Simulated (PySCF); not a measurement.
Isomers of C5H12OS, one GFN2-xTB conformer each. Single-point energies are computed at PBE0/pcSseg-1 (PySCF, gas phase, no added dispersion term), electronic only.

| SMILES | GFN2-xTB relative energy (kcal/mol) |
| --- | --- |
| CCO[C@H](C)SC | 0.0 |
| CC[C@@H](C)[S@](C)=O | 8.1 |
| CC[S@@](=O)C(C)C | 7.2 |
| CC[C@@H](C)[S@@](C)=O | 7.5 |

Conformers: `[CH3:1][CH2:2][O:3][C@H:4]([CH3:5])[S:6][CH3:7]` with C1–C2–O3–C4 -178°, C2–O3–C4–C5 -166°, O3–C4–S6–C7 55°; `[CH3:1][CH2:2][C@@H:3]([CH3:4])[S@:5]([CH3:6])=[O:7]` with C1–C2–C3–C4 -55°, C2–C3–S5–C6 161°; `[CH3:1][CH2:2][S@@:3](=[O:4])[CH:5]([CH3:6])[CH3:7]` with C1–C2–S3–O4 -33°, C2–S3–C5–C6 84°; `[CH3:1][CH2:2][C@@H:3]([CH3:4])[S@@:5]([CH3:6])=[O:7]` with C1–C2–C3–C4 175°, C2–C3–S5–C6 167°.

Task: What does PBE0/pcSseg-1 give for the same structures?

Result: 
| SMILES | PBE0/pcSseg-1 E (Eh) | PBE0/pcSseg-1 (kcal/mol) | GFN2-xTB (kcal/mol) | point group |
| --- | --- | --- | --- | --- |
| CCO[C@H](C)SC | -670.64971 | 0.0 | 0.0 | C1 |
| CC[S@@](=O)C(C)C | -670.61530 | 21.6 | 7.2 | C1 |
| CC[C@@H](C)[S@@](C)=O | -670.61256 | 23.3 | 7.5 | C1 |
| CC[C@@H](C)[S@](C)=O | -670.61150 | 24.0 | 8.1 | C1 |

Both levels put the same isomer lowest; measured from each level's own lowest isomer, the values differ by up to 15.9 kcal/mol (CC[C@@H](C)[S@](C)=O: 8.1 against 24.0). As drawn, the highest has an S=O bond, which the lowest lacks. Neighbours under 2.5 kcal/mol apart (CC[S@@](=O)C(C)C and CC[C@@H](C)[S@@](C)=O; CC[C@@H](C)[S@@](C)=O and CC[C@@H](C)[S@](C)=O) can change places with a better method, another conformer or zero-point energy. CC[C@@H](C)[S@@](C)=O and CC[C@@H](C)[S@](C)=O are stereoisomers, 0.7 kcal/mol apart in the conformers taken.

Task: Which frontier levels, dipoles and rotational constants go with these structures?

Result: 
```json
{"SMILES": "CCO[C@H](C)SC", "HOMO (eV, PBE0/pcSseg-1)": "-6.32", "LUMO (eV)": "1.16", "dipole (D)": "1.05", "A, B, C (MHz)": "2951, 1383, 1167"}
{"SMILES": "CC[S@@](=O)C(C)C", "HOMO (eV, PBE0/pcSseg-1)": "-6.48", "LUMO (eV)": "0.88", "dipole (D)": "3.60", "A, B, C (MHz)": "2964, 1640, 1375"}
{"SMILES": "CC[C@@H](C)[S@@](C)=O", "HOMO (eV, PBE0/pcSseg-1)": "-6.52", "LUMO (eV)": "0.90", "dipole (D)": "3.56", "A, B, C (MHz)": "2907, 1597, 1403"}
{"SMILES": "CC[C@@H](C)[S@](C)=O", "HOMO (eV, PBE0/pcSseg-1)": "-6.46", "LUMO (eV)": "0.92", "dipole (D)": "3.69", "A, B, C (MHz)": "3099, 1718, 1296"}
```

Time and hardware: 4 timed runs behind this (PBE0/pcSseg-1 NMR shielding; inputs of 19 atoms) needed 14 to 48 s of wall time each, on one thread of AMD EPYC 9R45 or Arm Neoverse V2 (where recorded). Some hosts were shared with other jobs.
